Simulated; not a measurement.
Computed with an electronic-structure code on PBE0-D4/def2-TZVP structures; ΔE is electronic, products minus reactants. CCSD(T)/CBS is the MP2 limit (def2-TZVPP, def2-QZVPP) plus CCSD(T) − MP2 in def2-TZVPP, frozen cores. Functionals use def2-TZVPP. Each species was taken in one conformer, which may not be the lowest.

Consider the ligand exchange at the Si–C bond: `O=CNC(F)[SiH3]` + `CBS` → `CBS[SiH3]` + `O=CNCF`.

`O=CNC(F)[SiH3]`:

Z-matrix (Å, degrees):
```
C
F 1 1.402
Si 1 1.906 2 108.1
N 1 1.416 2 110.3 3 -123.6
H 1 1.093 2 106.7 3 120.8
H 3 1.487 1 107.8 2 -70.9
H 3 1.485 1 108.5 2 170.5
H 3 1.482 1 109.7 2 49.5
C 4 1.368 1 122.7 2 -95.7
H 4 1.007 1 119.1 2 75.2
O 9 1.203 4 125.0 1 -5.5
H 9 1.105 4 112.0 1 175.9
```

`CBS`:

```xyz
8

C    -0.291    0.935   -0.505
B     0.228   -0.452   -0.021
S    -0.072   -0.971    1.657
H    -0.950    0.798   -1.370
H     0.551    1.532   -0.875
H    -0.825    1.519    0.247
H     0.828   -1.189   -0.747
H     0.530   -2.171    1.614
```

`CBS[SiH3]`:

Z-matrix (Å, degrees):
```
C
B 1 1.556
H 1 1.097 2 109.4
H 1 1.091 2 115.0 3 -122.7
H 1 1.097 2 109.4 3 114.7
S 2 1.793 1 120.7 3 122.6
H 2 1.200 1 120.8 3 -57.3
Si 6 2.149 2 99.2 1 -180.0
H 8 1.484 6 107.0 2 -179.8
H 8 1.483 6 110.3 2 -60.5
H 8 1.483 6 110.3 2 60.9
```

`O=CNCF`:

Z-matrix (Å, degrees):
```
C
F 1 1.384
N 1 1.414 2 111.2
H 1 1.089 2 108.1 3 119.0
H 1 1.091 2 107.0 3 -120.7
C 3 1.365 1 122.5 2 94.4
H 3 1.006 1 118.9 2 -75.0
O 6 1.203 3 125.0 1 6.0
H 6 1.105 3 112.0 1 -175.3
```

**Question.** Is it downhill or uphill in electronic energy at CCSD(T)/CBS, and by how much? (Best estimate.)

**Answer.** The program gave: Downhill: ΔE = -77.1 kJ/mol.

**Question.** What do these levels give: PBE-D4, r2SCAN, MP2/def2-TZVPP, SCS-MP2/def2-TZVPP, HF/def2-QZVPP, MP2/CBS(def2)? (An estimate is asked.)

**Answer.** The calculation gave: PBE-D4 -72.3, r2SCAN -75.7, MP2/def2-TZVPP -81.6, SCS-MP2/def2-TZVPP -79.5, HF/def2-QZVPP -84.1, MP2/CBS(def2) -83.2 kJ/mol.

Largest T1 diagnostic among the species: 0.015.

From PBE to PBE0 (25 % exact exchange), in def2-TZVPP and without D4, ΔE moves by −5.4 kJ/mol.

Wall-clock times of runs on species here (8 to 12 atoms): PBE-D4/def2-TZVPP single point (4 runs), 2 to 4 s each on 2 to 4 threads; PBE0-D4/def2-TZVPP single point (4 runs), 2.2 to 4.8 s each on 2 to 4 threads; MP2/def2-QZVPP single point (4 runs), 12 to 33 s each on 2 to 4 threads; PBE0-D4/def2-TZVP relaxation (4 runs), 16 to 81 s each on 2 to 4 threads; PBE0-D4/def2-TZVP vibrational analysis (3 runs), 62 s to 3.4 min each on 2 threads; CCSD(T)/def2-TZVPP single point (4 runs), 24 s to 7.6 min each on 2 to 4 threads. They ran on various AMD EPYC and Arm Neoverse processors (where recorded). Some hosts were shared with other jobs. The program was a development build.
